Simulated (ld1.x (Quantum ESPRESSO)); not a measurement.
## Building the PAW potential for protactinium (LDA (PZ), scalar-relativistic).

- Element: Pa
- Generator: ld1.x (Quantum ESPRESSO) 7.5
- Type: PAW
- Functional: LDA (PZ)
- Relativity: scalar-relativistic
- Frozen core: [Xe] 4f14 5d10
- Valence charge: 13
- Reference configuration: 5f2 6s2 6p6 6d1.5 7s1.5 7p0
- Partial waves: 6s (bound): rcut 1.90, rcutus 2.40 bohr; 7s (bound): rcut 1.90, rcutus 2.40 bohr; 6p (bound): rcut 2.55, rcutus 2.75 bohr; 7p (bound, empty): rcut 2.55, rcutus 2.75 bohr; 6d (bound): rcut 3.45, rcutus 4.05 bohr; 6d channel at 2.6 Ry: rcut 3.45, rcutus 4.05 bohr; 5f (bound): rcut 1.65, rcutus 1.95 bohr; 5f channel at 0.65 Ry: rcut 1.65, rcutus 1.95 bohr
- Local potential: all-electron potential smoothed inside 3.15 bohr (lloc = -1)
- Core correction: Bessel-smoothed model core inside 1.45 bohr
- Augmentation charge: PSQ, radius 1.75 bohr

All-electron outer shells of the reference configuration (LDA (PZ), scalar-relativistic, ld1.x):

```
shell  level (eV)  outermost node (bohr)  outermost maximum (bohr)
   5p     -196.46                   0.41                      0.71
   5d      -92.72                   0.43                      0.82
   6s      -45.47                   0.80                      1.39
   6p      -22.12                   0.91                      1.65
   7s       -4.17                   1.79                      3.54
   6d       -2.27                   1.10                      2.49
   5f       -2.09                   0.45                      1.11
   7p       -1.18                   2.27                      5.09
```

(1) Is the overlap operator S = 1 + Σ q|β⟩⟨β| positive definite (Bessel basis up to 400 Ry)?

## Answers

(1) No: its lowest eigenvalue is -0.585, in the s channel, so the generalised eigenproblem breaks down once the basis is large enough.

Its largest configuration-test error is -13 meV (5f2 6s2 6p6 6d1 7s1 7p0). Test run stopped at test 5 of 9 (negative rho).

The ghost test of this file was not conclusive. Its overlap operator is not positive definite in a basis up to 400 Ry (lowest eigenvalue s -0.59), so the file is unfit for use: the generalised eigenproblem breaks down once the basis is large enough, and its test numbers describe a broken file.

Run time: the run behind this took 2.9 s on one thread (processor not recorded).
